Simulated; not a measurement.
The numbers below are computed, except where a source is named.
All-electron atom: Bk88+ in [He] 2s2 2p5.

Level of theory: non-relativistic Kohn-Sham, LDA (Slater exchange, Perdew-Wang correlation), spin-unpolarised, spherical densities, point nucleus; relativity is left out, which matters for an element this heavy (a radial shooting solver on a logarithmic mesh with Libxc functionals).

Energy parts (hartree):
total: -16949.4071
kinetic: 16948.3213
electron-nucleus: -34578.7355
Hartree: 818.1317
exchange-correlation: -137.1246

Orbitals (lengths in bohr, moments of r in powers of bohr; <r^-3> diverges for s and p1/2; r(max) is where P^2 peaks):
orbital,occ.,eigenvalue (hartree),r(max),<r^4>,<r>,<r^-3>
1s,2,-4468.990,0.01035,2.635e-07,0.01557,-
2s,2,-1045.235,0.05535,0.00003741,0.06389,-
2p,5,-1029.635,0.04270,0.00002277,0.05372,34510
3s,0,-451.4007,0.1412,0.0008566,0.1466,-
3p,0,-446.0060,0.1309,0.0007003,0.1371,9745

The highest occupied level is 2p at -28018 eV. For comparison, the ionisation energy in NIST's Atomic Spectra Database is 28800 eV (theoretical). In exact Kohn-Sham theory the highest level is minus the ionisation energy, but local and semilocal functionals leave it too shallow, through self-interaction and a potential that decays too fast; potentials with the right tail come closer. Summed over all electrons, <r^2> = 0.02756 bohr^2, which gives a Langevin (diamagnetic) susceptibility term of -0.0218 x 10^-6 cm^3/mol. The electron density at the nucleus is 6.42e+05 e/bohr^3. The density falls to 0.001 e/bohr^3 at r = 0.25 bohr. Virial ratio -V/T = 2.00006.

Beside tabulated values, note that spin-unpolarised runs miss the spin-polarisation part of the exchange energy of open shells.

Cost: the calculation behind this took 0.04 s (wall time) on one thread (processor not recorded).
